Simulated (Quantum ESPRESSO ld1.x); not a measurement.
ld1.x (Quantum ESPRESSO 7.5) input

```
 &input
    zed=96.0,
    iswitch=1,
    rel=1,
    lsd=1,
    dft='SLA-VWN',
    config='[Rn] 5f8 7s0 6d0',
    verbosity='high',
    prefix='ld1',
    max_out_wfc=37,
    file_charge='ld1.rho',
 /
```

Standard output:

```
     Program LD1 v.7.5 starts

     --------------------------- All-electron run ----------------------------

     scalar relativistic calculation

     atomic number is 96.00
     dft =SLA-VWN   lsd =1 sic =0 latt =0  beta=0.20 tr2=1.0E-14
     Exchange-correlation= SLA-VWN
                           (   1   2   0   0   0   0   0)
     mesh =2147 r(mesh) =  99.84828 a.u. xmin = -8.00 dx = 0.00800
     1 Ry =  13.60569312 eV, c = 137.03599908

     n l     nl                  e(Ry)          e(Ha)          e(eV)
     1 0     1S 1( 1.00)   -9473.986540012   -4736.993270006-128900.1535148
     2 0     2S 1( 1.00)   -1801.598351401    -900.799175700 -24511.9943000
     2 1     2P 1( 3.00)   -1472.086808361    -736.043404180 -20028.7613650
     3 0     3S 1( 1.00)    -461.727366390    -230.863683195  -6282.1208536
     3 1     3P 1( 3.00)    -371.284830562    -185.642415281  -5051.5874659
     4 0     4S 1( 1.00)    -121.178442444     -60.589221222  -1648.7167010
     4 1     4P 1( 3.00)     -91.711323842     -45.855661921  -1247.7961281
     3 2     3D 1( 5.00)    -298.301084165    -149.150542083  -4058.5930094
     5 0     5S 1( 1.00)     -28.215280544     -14.107640272   -383.8884485
     5 1     5P 1( 3.00)     -18.905059452      -9.452529726   -257.2164374
     4 2     4D 1( 5.00)     -63.983862352     -31.991931176   -870.5447960
     6 0     6S 1( 1.00)      -5.002043886      -2.501021943    -68.0562741
     5 2     5D 1( 5.00)      -9.649261018      -4.824630509   -131.2848843
     4 3     4F 1( 7.00)     -35.223744219     -17.611872110   -479.2434545
     6 1     6P 1( 3.00)      -2.815990226      -1.407995113    -38.3134989
     5 3     5F 1( 7.00)      -1.341405752      -0.670702876    -18.2507550
     7 0     7S 1( 0.00)      -1.127363268      -0.563681634    -15.3385587
     6 2     6D 1( 0.00)      -1.012057581      -0.506028791    -13.7697449
     1 0     1S 2( 1.00)   -9473.986711541   -4736.993355771-128900.1558486
     2 0     2S 2( 1.00)   -1801.595597327    -900.797798664 -24511.9568290
     2 1     2P 2( 3.00)   -1472.084223168    -736.042111584 -20028.7261916
     3 0     3S 2( 1.00)    -461.679390406    -230.839695203  -6281.4681071
     3 1     3P 2( 3.00)    -371.234873004    -185.617436502  -5050.9077586
     4 0     4S 2( 1.00)    -121.142713617     -60.571356808  -1648.2305856
     4 1     4P 2( 3.00)     -91.678248062     -45.839124031  -1247.3461092
     3 2     3D 2( 5.00)    -298.260587086    -149.130293543  -4058.0420186
     5 0     5S 2( 1.00)     -28.057666709     -14.028833355   -381.7440030
     5 1     5P 2( 3.00)     -18.707403684      -9.353701842   -254.5271937
     4 2     4D 2( 5.00)     -63.947500190     -31.973750095   -870.0500636
     6 0     6S 2( 1.00)      -4.782322089      -2.391161044    -65.0668068
     5 2     5D 2( 5.00)      -9.417373892      -4.708686946   -128.1298992
     4 3     4F 2( 7.00)     -35.172942785     -17.586471393   -478.5522658
     6 1     6P 2( 3.00)      -2.652103487      -1.326051744    -36.0837062
     5 3     5F 2( 1.00)      -1.118304918      -0.559152459    -15.2153135
     7 0     7S 2( 0.00)      -1.084353110      -0.542176555    -14.7533756
     6 2     6D 2( 0.00)      -0.939666787      -0.469833393    -12.7848179

     final scf error:  9.4E-15 reached in  31 iterations

     Etot =  -62420.021199 Ry,  -31210.010599 Ha, -849267.653161 eV
     Total magnetization:    6.00 Bohr mag.

     Ekin =   74966.578002 Ry,   37483.289001 Ha, 1019972.254774 eV
     Encl = -159397.908922 Ry,  -79698.954461 Ha,-2168719.033235 eV
     Eh   =   23001.467904 Ry,   11500.733952 Ha,  312950.913677 eV
     Exc  =    -990.158183 Ry,    -495.079091 Ha,  -13471.788378 eV

     normalization and overlap integrals

     s(1S/1S) =  1.000000  <r> =   0.0128  <r2> =    0.0002  r(max) =   0.0075
     s(1S/2S) = -0.060418
     s(1S/3S) = -0.026311
     s(1S/4S) = -0.013455
     s(1S/5S) = -0.006900
     s(1S/6S) = -0.003084
     s(1S/7S) = -0.001172
     s(2S/2S) =  1.000000  <r> =   0.0537  <r2> =    0.0034  r(max) =   0.0450
     s(2S/3S) = -0.017488
     s(2S/4S) = -0.008495
     s(2S/5S) = -0.004303
     s(2S/6S) = -0.001918
     s(2S/7S) = -0.000728
     s(2P/2P) =  1.000000  <r> =   0.0507  <r2> =    0.0032  r(max) =   0.0390
     s(2P/3P) = -0.012977
     s(2P/4P) = -0.006021
     s(2P/5P) = -0.002924
     s(2P/6P) = -0.001144
     s(3S/3S) =  1.000000  <r> =   0.1386  <r2> =    0.0220  r(max) =   0.1284
     s(3S/4S) = -0.006343
     s(3S/5S) = -0.003081
     s(3S/6S) = -0.001361
     s(3S/7S) = -0.000516
     s(3P/3P) =  1.000000  <r> =   0.1439  <r2> =    0.0241  r(max) =   0.1326
     s(3P/4P) = -0.005151
     s(3P/5P) = -0.002399
     s(3P/6P) = -0.000931
     s(4S/4S) =  1.000000  <r> =   0.2988  <r2> =    0.1007  r(max) =   0.2858
     s(4S/5S) = -0.002278
     s(4S/6S) = -0.000978
     s(4S/7S) = -0.000369
     s(4P/4P) =  1.000000  <r> =   0.3240  <r2> =    0.1191  r(max) =   0.3072
     s(4P/5P) = -0.001818
     s(4P/6P) = -0.000688
     s(3D/3D) =  1.000000  <r> =   0.1312  <r2> =    0.0201  r(max) =   0.1086
     s(3D/4D) = -0.003787
     s(3D/5D) = -0.001569
     s(3D/6D) = -0.000412
     s(5S/5S) =  1.000000  <r> =   0.6131  <r2> =    0.4202  r(max) =   0.5825
     s(5S/6S) = -0.000664
     s(5S/7S) = -0.000247
     s(5P/5P) =  1.000000  <r> =   0.6935  <r2> =    0.5397  r(max) =   0.6516
     s(5P/6P) = -0.000458
     s(4D/4D) =  1.000000  <r> =   0.3353  <r2> =    0.1293  r(max) =   0.3096
     s(4D/5D) = -0.001333
     s(4D/6D) = -0.000343
     s(6S/6S) =  1.000000  <r> =   1.3505  <r2> =    2.0383  r(max) =   1.2357
     s(6S/7S) = -0.000137
     s(5D/5D) =  1.000000  <r> =   0.8076  <r2> =    0.7407  r(max) =   0.7347
     s(5D/6D) = -0.000221
     s(4F/4F) =  1.000000  <r> =   0.3276  <r2> =    0.1251  r(max) =   0.2660
     s(4F/5F) = -0.000672
     s(6P/6P) =  1.000000  <r> =   1.6900  <r2> =    3.2141  r(max) =   1.4973
     s(5F/5F) =  1.000000  <r> =   1.2549  <r2> =    1.9434  r(max) =   0.9265
     s(7S/7S) =  1.000000  <r> =   3.3071  <r2> =   12.1786  r(max) =   2.9792
     s(6D/6D) =  1.000000  <r> =   2.6472  <r2> =    8.0464  r(max) =   2.1807
     s(1S/1S) =  1.000000  <r> =   0.0128  <r2> =    0.0002  r(max) =   0.0075
     s(1S/2S) = -0.060418
     s(1S/3S) = -0.026312
     s(1S/4S) = -0.013453
     s(1S/5S) = -0.006920
     s(1S/6S) = -0.003049
     s(1S/7S) = -0.001139
     s(2S/2S) =  1.000000  <r> =   0.0537  <r2> =    0.0034  r(max) =   0.0450
     s(2S/3S) = -0.017489
     s(2S/4S) = -0.008494
     s(2S/5S) = -0.004315
     s(2S/6S) = -0.001895
     s(2S/7S) = -0.000708
     s(2P/2P) =  1.000000  <r> =   0.0507  <r2> =    0.0032  r(max) =   0.0390
     s(2P/3P) = -0.012978
     s(2P/4P) = -0.006021
     s(2P/5P) = -0.002935
     s(2P/6P) = -0.001115
     s(3S/3S) =  1.000000  <r> =   0.1386  <r2> =    0.0220  r(max) =   0.1284
     s(3S/4S) = -0.006342
     s(3S/5S) = -0.003090
     s(3S/6S) = -0.001345
     s(3S/7S) = -0.000501
     s(3P/3P) =  1.000000  <r> =   0.1439  <r2> =    0.0241  r(max) =   0.1326
     s(3P/4P) = -0.005151
     s(3P/5P) = -0.002408
     s(3P/6P) = -0.000907
     s(4S/4S) =  1.000000  <r> =   0.2988  <r2> =    0.1007  r(max) =   0.2858
     s(4S/5S) = -0.002284
     s(4S/6S) = -0.000966
     s(4S/7S) = -0.000359
     s(4P/4P) =  1.000000  <r> =   0.3240  <r2> =    0.1191  r(max) =   0.3072
     s(4P/5P) = -0.001824
     s(4P/6P) = -0.000670
     s(3D/3D) =  1.000000  <r> =   0.1312  <r2> =    0.0201  r(max) =   0.1086
     s(3D/4D) = -0.003787
     s(3D/5D) = -0.001575
     s(3D/6D) = -0.000384
     s(5S/5S) =  1.000000  <r> =   0.6120  <r2> =    0.4186  r(max) =   0.5825
     s(5S/6S) = -0.000658
     s(5S/7S) = -0.000241
     s(5P/5P) =  1.000000  <r> =   0.6919  <r2> =    0.5374  r(max) =   0.6516
     s(5P/6P) = -0.000448
     s(4D/4D) =  1.000000  <r> =   0.3353  <r2> =    0.1292  r(max) =   0.3096
     s(4D/5D) = -0.001338
     s(4D/6D) = -0.000320
     s(6S/6S) =  1.000000  <r> =   1.3615  <r2> =    2.0736  r(max) =   1.2357
     s(6S/7S) = -0.000132
     s(5D/5D) =  1.000000  <r> =   0.8057  <r2> =    0.7378  r(max) =   0.7288
     s(5D/6D) = -0.000208
     s(4F/4F) =  1.000000  <r> =   0.3275  <r2> =    0.1250  r(max) =   0.2660
     s(4F/5F) = -0.000658
     s(6P/6P) =  1.000000  <r> =   1.7195  <r2> =    3.3319  r(max) =   1.5093
     s(5F/5F) =  1.000000  <r> =   1.3038  <r2> =    2.1401  r(max) =   0.9265
     s(7S/7S) =  1.000000  <r> =   3.3806  <r2> =   12.7311  r(max) =   3.0516
     s(6D/6D) =  1.000000  <r> =   2.7614  <r2> =    8.7743  r(max) =   2.2516

     ------------------------ End of All-electron run ------------------------
```

Run on one thread of a shared host, so times are rough (Intel(R) Xeon(R) Processor @ 2.60GHz): 0.95 s of CPU time, 2.3 s wall, 31 iterations on 2147 mesh points.
